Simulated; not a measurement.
Values are calculated unless marked as measured or tabulated.
Valence configurations of the americium ion Am2+ (all share [Rn]). Code: a radial shooting solver on a logarithmic mesh with Libxc functionals. Model: Dirac Kohn-Sham, PBE, spin-unpolarised, spherical densities, point nucleus; open shells fill j = l - 1/2 first. Energies are relative to 5f7; eigenvalues in eV.

valence      E (eV)  e(5f5/2)  e(5f7/2)  e(6d3/2)  e(7p1/2)  e(7s1/2)
5f7           0.000   -16.232   -15.075         -         -         -
5f6 7s1       1.967   -21.386         -         -         -   -16.391
5f6 6d1       2.572   -19.643         -   -14.772         -         -
5f6 7p1       6.204   -22.330         -         -   -12.697         -
5f5 6d2       8.675   -23.417         -   -16.046         -         -
5f5 7s2       9.011   -27.204         -         -         -   -18.028
5f5 6d1 7p1  13.116   -26.202         -   -18.003   -13.184         -
5f5 7p2      18.306   -29.020         -         -   -14.357         -
5f4 7s1 7p2  30.579   -35.182         -         -   -15.456   -20.549

NIST lists [Rn] 5f7 as the ground configuration; this level of theory agrees among the configurations tried. The energies are those of spherical spin-averaged densities, not of single terms.

Run times: 9 timed runs behind this took 0.29 to 0.32 s of wall time each (median 0.3 s), on one thread (processor not recorded).
